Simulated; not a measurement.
Reactions of `C[O][Sn]([CH3])([F])[S]C`.

Program: an electronic-structure code. Geometries: PBE0-D4/def2-TZVP. ΔE: electronic, gas phase. CCSD(T)/CBS is the MP2 limit (def2-TZVPP, def2-QZVPP) plus CCSD(T) − MP2 in def2-TZVPP, frozen cores. This one scheme is used for every species. Elements past krypton have def2 core potentials. For Sn outer-core shells are correlated without core-valence functions, which leaves a few kJ/mol of doubt a bond. Each species was taken in one conformer, which may not be the lowest.

Question: Order these by ΔE at CCSD(T)/CBS, lowest first. (Estimate.)
A. `C[O][Sn]([CH3])([F])[S]C` → `C[S][SnH]([CH3])[F]` + `C=O`
B. `C[O][Sn]([CH3])([F])[S]C` + H₂ → `C[S][SnH]([CH3])[F]` + CH₃OH
C. `C[O][Sn]([CH3])([F])[S]C` + `CB(C)[SiH3]` → `CCB(C)[SiH3]` + `C[O][Sn]([CH3])([F])[SH]`

Answer: C (-6.2 kJ/mol), B (+17.3 kJ/mol), A (+142.2 kJ/mol).

Largest T1 diagnostic: 0.015, for `C=O`.

Wall-clock times of runs on species here: PBE0-D4/def2-TZVP vibrational analysis (6 runs), 0.15 s to 4.2 min each. They ran on 2 to 4 threads of AMD EPYC 7R13 or Arm Neoverse V2 (where recorded), plus one NVIDIA H100 GPU for 2 of the runs. Some shared hosts and GPUs; development build.
